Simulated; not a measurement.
[VS4]3- (VS4³⁻). The state is a singlet with charge -3. Geometry r2SCAN-D4/def2-SVPD, basis def2-TZVPD.

Cartesian coordinates in Å:
```
V 0.000 0.000 0.000
S -2.003 0.732 0.535
S -0.102 -1.093 -1.906
S 0.734 -1.345 1.578
S 1.371 1.706 -0.206
```

```
run  HOMO (eV)  LUMO (eV)
  A       6.09       8.16
  B       6.23       8.00
  C       6.79       8.14
  D       6.62       7.60
  E       4.99       8.56
  F       6.46       7.89
```

B3LYP takes the VWN-RPA correlation. HSE06 is defined as in plane-wave codes, on full-range PBE exchange. A multiply charged anion in the gas phase is held together partly by the finite basis.

Task: The runs used B3LYP, B97M-V, CAM-B3LYP, HSE06, PBE0, r2SCAN. Estimate which is which.

Result: A PBE0 (25 % exact exchange); B B3LYP (20 % exact exchange); C r2SCAN (0 % exact exchange); D B97M-V (0 % exact exchange); E CAM-B3LYP (range-separated); F HSE06 (range-separated). Exact exchange lowers occupied and raises empty levels; among semilocal functionals meta-GGAs tend to open the gap a little, and such runs are hard to tell apart. The gap grows from 0.98 eV (B97M-V) to 3.57 eV (CAM-B3LYP). The restricted singlet is unstable towards broken spin symmetry in Hartree–Fock (as tested in another run); at PBE0-D4/def2-TZVPD, B3LYP-D4/def2-TZVPD, r2SCAN-D4/def2-TZVPD, B97M-V/def2-TZVPD and others this wasn't settled. At PBE0-D4/def2-TZVPD, B3LYP-D4/def2-TZVPD, r2SCAN-D4/def2-TZVPD, B97M-V/def2-TZVPD and others the highest occupied level of the charge -3 singlet lies above zero (up to 6.79 eV). The electron is either unbound and held by the finite basis, or the level is raised by self-interaction error.

Time and hardware: 6 timed runs behind this (inputs of 5 atoms) needed 13 to 30 s of wall time each (median 16 s), on 4 threads of Intel Xeon at 2.5 GHz. Of these: PBE0-D4/def2-TZVPD single point, 13 s; r2SCAN-D4/def2-TZVPD single point, 14 s; B3LYP-D4/def2-TZVPD single point, 19 s; B97M-V/def2-TZVPD single point, 30 s. Launch command: `dft run in.yaml --threads 4 --pin off --events-out ev --progress --plain --max-ram 3916MiB`. This isn't a like-for-like benchmark. The hosts were shared with other jobs. The program was a development build.
